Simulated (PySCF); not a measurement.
H5InO3 (SMILES O.[OH][InH][OH]), singlet, geometry from GFN2-xTB (such geometries of metal compounds can be far from the true shape) (all electrons, no relativity); CASSCF(4,5)/STO-3G (PySCF).

The PySCF input:
```python
from pyscf import gto, scf, mcscf, mp
import numpy

mol = gto.Mole()
mol.atom = '''
    In    0.345372   -0.163102   -0.168569
    H     1.385128   -1.370895   -0.659642
    O     0.565934    0.848624    1.505935
    H     1.416278    1.227120    1.709481
    O    -0.877697    0.782373   -1.387741
    H    -0.535614    1.137544   -2.202976
    O    -1.645622   -0.721009    0.837495
    H    -2.106502   -0.156501    0.199186
    H    -1.423449   -0.125155    1.568327
'''
mol.basis = 'sto-3g'
mol.charge = 0
mol.spin = 0
mol.verbose = 4
mol.build()

mf = scf.RHF(mol)
mf.kernel()
mc = mcscf.CASSCF(mf, 5, 4)
mc.fix_spin_(ss=0.0)
noons, natorbs = mcscf.addons.make_natural_orbitals(mp.MP2(mf).run())
mc.kernel(natorbs)
occ = numpy.linalg.eigvalsh(mc.fcisolver.make_rdm1(mc.ci, mc.ncas, mc.nelecas))[::-1]
ss = mc.fcisolver.spin_square(mc.ci, mc.ncas, mc.nelecas)[0]
print('natural occupations', occ.round(4), ' <S^2>', round(ss, 4))
```

What the program printed (banner, timings and long lists left out):

```
PySCF version 2.14.0

[INPUT] verbose = 4
[INPUT] num. atoms = 9
[INPUT] num. electrons = 78
[INPUT] charge = 0
[INPUT] spin (= nelec alpha-beta = 2S) = 0
[INPUT] symmetry False subgroup None
[INPUT] Mole.unit = angstrom
[INPUT] Symbol           X                Y                Z      unit          X                Y                Z       unit  Magmom
[INPUT]  1 In     0.345372000000  -0.163102000000  -0.168569000000 AA    0.652658491093  -0.308218110369  -0.318549243092 Bohr   0.0
[INPUT]  2 H      1.385128000000  -1.370895000000  -0.659642000000 AA    2.617512567467  -2.590616095536  -1.246542720260 Bohr   0.0
[INPUT]  3 O      0.565934000000   0.848624000000   1.505935000000 AA    1.069460264580   1.603666942733   2.845804711397 Bohr   0.0
[INPUT]  4 H      1.416278000000   1.227120000000   1.709481000000 AA    2.676377536247   2.318920721976   3.230450905148 Bohr   0.0
[INPUT]  5 O     -0.877697000000   0.782373000000  -1.387741000000 AA   -1.658606950352   1.478470697254  -2.622450421830 Bohr   0.0
[INPUT]  6 H     -0.535614000000   1.137544000000  -2.202976000000 AA   -1.012163768483   2.149646614642  -4.163021298990 Bohr   0.0
[INPUT]  7 O     -1.645622000000  -0.721009000000   0.837495000000 AA   -3.109774884559  -1.362509543347   1.582636180693 Bohr   0.0
[INPUT]  8 H     -2.106502000000  -0.156501000000   0.199186000000 AA   -3.980711860849  -0.295744028221   0.376406987848 Bohr   0.0
[INPUT]  9 H     -1.423449000000  -0.125155000000   1.568327000000 AA   -2.689928762286  -0.236508673120   2.963708503761 Bohr   0.0

nuclear repulsion = 426.405439396383
number of shells = 25
number of NR pGTOs = 141
number of NR cGTOs = 47
basis = sto-3g
ecp = {}

******** <class 'pyscf.scf.hf.RHF'> ********
method = RHF
initial guess = minao
damping factor = 0
level_shift factor = 0
DIIS = <class 'pyscf.scf.diis.CDIIS'>
diis_start_cycle = 1
diis_space = 8
diis_damp = 0
SCF conv_tol = 1e-09
SCF conv_tol_grad = None
SCF max_cycles = 50
direct_scf = True
direct_scf_tol = 1e-13
Set gradient conv threshold to 3.16228e-05
Initial guess from minao.
init E= -5891.83587632036
  HOMO = -0.654171680746881  LUMO = -0.209532398325974  gap/eV = 12.09925
cycle= 1 E= -5907.09964098249  delta_E= -15.3  |g|= 0.719  |ddm|= 3.39
  HOMO = -0.100677465405458  LUMO = 0.380133693860251  gap/eV = 13.08354
cycle= 2 E= -5907.29965882804  delta_E= -0.2  |g|= 0.164  |ddm|= 1.27
  HOMO = -0.253781409270618  LUMO = 0.344123649580529  gap/eV = 16.26983
cycle= 3 E= -5907.31197184395  delta_E= -0.0123  |g|= 0.0407  |ddm|= 0.312
  HOMO = -0.253575484349621  LUMO = 0.331435444889339  gap/eV = 15.91896
cycle= 4 E= -5907.31290598533  delta_E= -0.000934  |g|= 0.00732  |ddm|= 0.0866
  HOMO = -0.255064431400828  LUMO = 0.331105006819647  gap/eV = 15.95048
cycle= 5 E= -5907.31294395492  delta_E= -3.8e-05  |g|= 0.00165  |ddm|= 0.0188
  HOMO = -0.254983574208762  LUMO = 0.331072401846086  gap/eV = 15.94740
cycle= 6 E= -5907.31294627245  delta_E= -2.32e-06  |g|= 0.000567  |ddm|= 0.00463
  HOMO = -0.255001367985096  LUMO = 0.331102738315833  gap/eV = 15.94871
cycle= 7 E= -5907.31294655824  delta_E= -2.86e-07  |g|= 9.58e-05  |ddm|= 0.002
  HOMO = -0.254991646362738  LUMO = 0.331105932818802  gap/eV = 15.94853
cycle= 8 E= -5907.31294656812  delta_E= -9.88e-09  |g|= 2.05e-05  |ddm|= 0.000376
  HOMO = -0.254989758774992  LUMO = 0.33110757051463  gap/eV = 15.94852
cycle= 9 E= -5907.31294656862  delta_E= -5e-10  |g|= 4.19e-06  |ddm|= 9.09e-05
  HOMO = -0.254989392813142  LUMO = 0.331107427856822  gap/eV = 15.94851
Extra cycle  E= -5907.31294656865  delta_E= -2.36e-11  |g|= 1.99e-06  |ddm|= 1.07e-05
converged SCF energy = -5907.31294656865

******** <class 'pyscf.mp.mp2.RMP2'> ********
nocc = 39, nmo = 47
E(RMP2) = -5907.45523246423  E_corr = -0.142285895580181
E(SCS-RMP2) = -5907.46623424187  E_corr = -0.153287673220319
E_corr(same-spin) = -0.0201408478568055
E_corr(oppo-spin) = -0.122145047723375

******** <class 'pyscf.mcscf.mc1step.CASSCF'> ********
CAS (2e+2e, 5o), ncore = 37, nvir = 5
max_cycle_macro = 50
max_cycle_micro = 4
conv_tol = 1e-07
conv_tol_grad = None
orbital rotation max_stepsize = 0.02
orbital rotation threshold for CI restart = 0.01
augmented hessian ah_max_cycle = 30
augmented hessian ah_conv_tol = 1e-12
augmented hessian ah_linear dependence = 1e-14
augmented hessian ah_level shift = 1e-08
augmented hessian ah_start_tol = 2.5
augmented hessian ah_start_cycle = 3
augmented hessian ah_grad_trust_region = 3
kf_trust_region = 3
kf_interval = 4
ci_response_space = 4
ci_grad_trust_region = 3
with_dep4 0
natorb = False
canonicalization = True
sorting_mo_energy = False
ao2mo_level = 2
internal_rotation = False
******** <class 'pyscf.fci.addons.SpinPenaltyFCISolver'> ********
max. cycles = 50
conv_tol = 1e-08
davidson only = True
linear dependence = 1e-12
level shift = 0.001
max iter space = 12
nroots = 1
pspace_size = 400
spin = None
CASCI E = -5907.32955651181  S^2 = 0.0000000
Set conv_tol_grad to 0.000316228
macro iter   1 ( 21 JK    4 micro), CASSCF E = -5907.33663520967  dE = -7.07869786e-03  S^2 = 0.0000000
               |grad[o]|=0.0231  |grad[c]|=0.0271  |ddm|=0.011  |maxRot[o]|=0.236
macro iter   2 ( 21 JK    4 micro), CASSCF E = -5907.33828093241  dE = -1.64572274e-03  S^2 = 0.0000000
               |grad[o]|=0.0141  |grad[c]|=0.0204  |ddm|=0.0077  |maxRot[o]|=0.279
macro iter   3 ( 21 JK    4 micro), CASSCF E = -5907.33857325492  dE = -2.92322511e-04  S^2 = 0.0000000
               |grad[o]|=0.00551  |grad[c]|=0.00211  |ddm|=0.00397  |maxRot[o]|=0.313
macro iter   4 ( 21 JK    4 micro), CASSCF E = -5907.33867003788  dE = -9.67829637e-05  S^2 = 0.0000000
               |grad[o]|=0.00271  |grad[c]|=0.00217  |ddm|=0.00274  |maxRot[o]|=0.281
macro iter   5 ( 21 JK    4 micro), CASSCF E = -5907.33879836032  dE = -1.28322441e-04  S^2 = 0.0000000
               |grad[o]|=0.00101  |grad[c]|=0.00299  |ddm|=0.000729  |maxRot[o]|=0.313
macro iter   6 ( 19 JK    4 micro), CASSCF E = -5907.33889440594  dE = -9.60456146e-05  S^2 = 0.0000000
               |grad[o]|=0.000685  |grad[c]|=0.00199  |ddm|=0.00145  |maxRot[o]|=0.274
macro iter   7 (  8 JK    2 micro), CASSCF E = -5907.33889643707  dE = -2.03112995e-06  S^2 = 0.0000000
               |grad[o]|=0.000352  |grad[c]|=0.000298  |ddm|=0.000419  |maxRot[o]|=0.0151
macro iter   8 (  4 JK    1 micro), CASSCF E = -5907.33889650911  dE = -7.20474418e-08  S^2 = 0.0000000
               |grad[o]|=5.65e-05  |grad[c]|=0.000174  |ddm|=6.86e-05  |maxRot[o]|=0.00141
1-step CASSCF converged in   8 macro (136 JK  27 micro) steps
CASSCF canonicalization
Density matrix diagonal elements [1.97703182e+00 1.97409937e+00 2.96171191e-02 1.85800659e-02
 6.71620637e-04]
CASSCF energy = -5907.33889650911
CASCI E = -5907.33889650911  E(CI) = -3.76366286653320  S^2 = 0.0000000
natural occupations [1.9785e+00 1.9748e+00 2.8200e-02 1.7900e-02 6.0000e-04]  <S^2> 0.0
```
